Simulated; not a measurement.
Reactions of CH5AlS (`[CH3][AlH][SH]`).

Calculated with an electronic-structure code (gas phase, PBE0-D4/def2-TZVP geometries, no zero-point term in ΔE). CBS: MP2 limit from def2 TZ/QZ plus the TZ coupled-cluster correction, frozen cores. This one scheme is used for every species. One conformer a species, not always the lowest.

Q: Order these by ΔE at CCSD(T)/CBS, lowest first. (Estimate.)
A. `[CH3][AlH][SH]` + `FC1=C[C@H](F)[C@H]1F` → `[CH3][Al]([F])[SH]` + `FC1=CC(F)C1`
B. `[CH3][AlH][SH]` + `N=CS` → `CSC=N` + `[AlH2][SH]`
C. `[CH3][AlH][SH]` + `O[SiH2]O[SiH2]F` → `[OH][AlH][SH]` + `C[SiH2]O[SiH2]F`
D. `[CH3][AlH][SH]` + `CCCC=O` → `[AlH2][SH]` + `CCCCC=O`

A: A (-65.1 kcal/mol), C (-7.3 kcal/mol), B (+9.4 kcal/mol), D (+11.6 kcal/mol).

Largest T1 diagnostic: 0.014, for `N=CS`.

Wall-clock times of runs on species here: PBE0-D4/def2-TZVP vibrational analysis (9 runs), 32 s to 4.7 min each. They ran on 2 to 4 threads of various Arm Neoverse processors (where recorded). Some shared hosts; development build.
